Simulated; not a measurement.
Species: Ne. Configuration: [He] 2s2 2p5.75 3s0.25 (fractional occupations, a model configuration). Method: scalar-relativistic Kohn-Sham, BLYP, spin-polarised, spherical densities, finite nucleus; open shells are filled with parallel spins first; Fermi nuclear charge, rms radius 3.0055 fm; computed with a radial shooting solver on a logarithmic mesh with Libxc functionals.

Unscreened Slater integrals over Kohn-Sham orbitals (eV). They are taken over the spin-up orbitals.

F0(3s,3s): 4.3384
F0(3s,2p): 5.9799
G1(3s,2p): 0.22252
F0(3s,2s): 5.9916
G0(3s,2s): 0.15117
F0(3s,1s): 6.2024
G0(3s,1s): 0.054919
F0(2p,2p): 26.817
F2(2p,2p): 11.789
F0(2p,2s): 27.266
G1(2p,2s): 16.351
F0(2p,1s): 39.383
G1(2p,1s): 4.3180
F0(2s,2s): 27.930
F0(2s,1s): 39.938
G0(2s,1s): 2.9061
F0(1s,1s): 162.30

Derived for the open shells (J is the average intra-shell exchange parameter used in DFT+U). 2p: J = F2/5 = 2.358 eV.

Time and hardware: the calculation behind this took 0.19 s of wall time on one thread (processor not recorded).
